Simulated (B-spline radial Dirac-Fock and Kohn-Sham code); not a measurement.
Diagram lines of Fm⁷²⁺

System: Fm⁷²⁺, configuration 1s2 2s2 2p6 3s2 3p6 3d10.

Input of the calculation (task.json; shells as n, l, electrons):

```json
{"items": [{
  "Z": 100,
  "q": 72,
  "cfg": [[1, 0, 2], [2, 0, 2], [2, 1, 6], [3, 0, 2], [3, 1, 6], [3, 2, 10]],
  "A": 257,
  "rrms": 5.8852,
  "do": ["binding"]
}]}
```

Run with: `python xray_run.py task.json out`

Model: Dirac-Fock (average of configuration) total-energy differences with a finite nucleus, the Breit interaction including its frequency dependence, and self-energy and vacuum-polarisation corrections. Program: a B-spline atomic structure program. A line energy is the difference of two single-hole energies; the list is a selection of electric-dipole transitions between resolved j subshells. Correlation and solid-state effects are left out.

| line | energy (keV) | wavelength (Å) |
| --- | --- | --- |
| Kβ1 | 137.009 | 0.090493 |
| Kβ3 | 135.560 | 0.091461 |
| Kα1 | 121.209 | 0.10229 |
| Kα2 | 115.395 | 0.10744 |
| Lβ3 | 22.524 | 0.55044 |
| Lβ1 | 22.196 | 0.55859 |
| Lβ4 | 21.075 | 0.58829 |
| Lη | 19.767 | 0.62724 |
| Lα1 | 16.663 | 0.74408 |
| Lα2 | 16.382 | 0.75684 |
| Lℓ | 13.953 | 0.88860 |
